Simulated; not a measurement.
Gas-phase electronic energies from the program, PBE0-D4/def2-TZVP geometries. CCSD(T)/CBS adds triple-zeta CCSD(T) − MP2 to the extrapolated MP2 energy (def2 sets, frozen cores). This one scheme is used for every species. DFT in def2-TZVPP. Each species was taken in one conformer, which may not be the lowest.

Consider the formal hydrolysis of a B–C bond: `C=C(F)BC` + H₂O → `CBO` + `C=CF`.

`C=C(F)BC`:

Cartesian coordinates in Å:
```
C 1.646 0.624 0.234
C 0.917 -0.411 0.647
F 1.507 -1.294 1.488
B -0.552 -0.710 0.257
C -1.393 0.192 -0.688
H 1.209 1.349 -0.437
H 2.673 0.765 0.551
H -1.049 -1.696 0.723
H -1.768 -0.410 -1.524
H -2.296 0.519 -0.158
H -0.894 1.074 -1.093
```

H₂O:

Cartesian coordinates in Å:
```
O 0.142 0.362 -0.023
H -0.005 -0.255 -0.743
H -0.137 -0.107 0.767
```

`CBO`:

Z-matrix (Å, degrees):
```
C
B 1 1.559
H 1 1.096 2 110.2
H 1 1.092 2 113.4 3 122.1
H 1 1.096 2 110.2 3 -115.8
O 2 1.357 1 119.4 3 -122.1
H 2 1.207 1 121.8 3 57.8
H 6 0.960 2 113.1 1 180.0
```

`C=CF`:

Cartesian coordinates in Å:
```
C -0.565 -0.396 -0.126
C 0.523 0.323 0.050
F 0.692 1.116 1.113
H -1.378 -0.378 0.587
H -0.648 -1.020 -1.005
H 1.376 0.355 -0.619
```

CCSD(T)/CBS gives -115.6 kJ/mol.

**Question.** Another level gave -115.9 kJ/mol. Which?
A. BHLYP/def2-TZVPP
B. PBE-D4/def2-TZVPP
C. revPBE-D4/def2-TZVPP
D. r2SCAN/def2-TZVPP

**Answer.** B. PBE-D4 -115.9, r2SCAN -121.3, BHLYP -127.5, revPBE-D4 -111.8 kJ/mol.

**Question.** What do rigid-rotor, harmonic-oscillator terms from PBE0-D4/def2-TZVP frequencies (298.15 K, 1 bar) make of the CCSD(T)/CBS value? (Best estimate.)

**Answer.** The calculation gave: ΔZPE = +8.2 kJ/mol, ΔH = -111.2 kJ/mol, ΔS = 9 J/(mol·K), ΔG = -113.8 kJ/mol.

Largest T1 diagnostic among the species: 0.012.

The D4 term adds +6.2 kJ/mol with B3LYP and +3.5 kJ/mol with PBE0; it sums over pairs of atoms, weighted by their polarisabilities, and B3LYP, whose exchange is more repulsive, gets the larger term. In def2-TZVPP, CCSD(T) changes the Hartree–Fock value by +11.1 kJ/mol (the triples alone add +1.9 kJ/mol) and MP2 changes it by +11.4 kJ/mol.

B3LYP here is the variant with VWN-RPA as its local correlation; programs differ in this.

CCSD(T)/CBS has its own doubt, a few kJ/mol and more with outer-core shells, so smaller differences from it don't rank the levels.

Wall times of runs on species here (3 to 11 atoms): revPBE-D4/def2-TZVPP single point (4 runs), 0.2 to 1.1 s each; PBE0-D4/def2-TZVPP single point (4 runs), 0.2 to 1.2 s each; PBE-D4/def2-TZVPP single point (4 runs), 0.25 to 1.3 s each; PBE0-D4/def2-TZVP relaxation (4 runs), 0.8 to 9.5 s each; CCSD(T)/def2-TZVPP single point (4 runs), 0.3 to 29 s each; PBE0-D4/def2-TZVP vibrational analysis (4 runs), 0.8 to 59 s each. They ran on 2 to 4 threads of Intel Xeon 6975P-C (where recorded). Some hosts were shared, and the program was a development build.
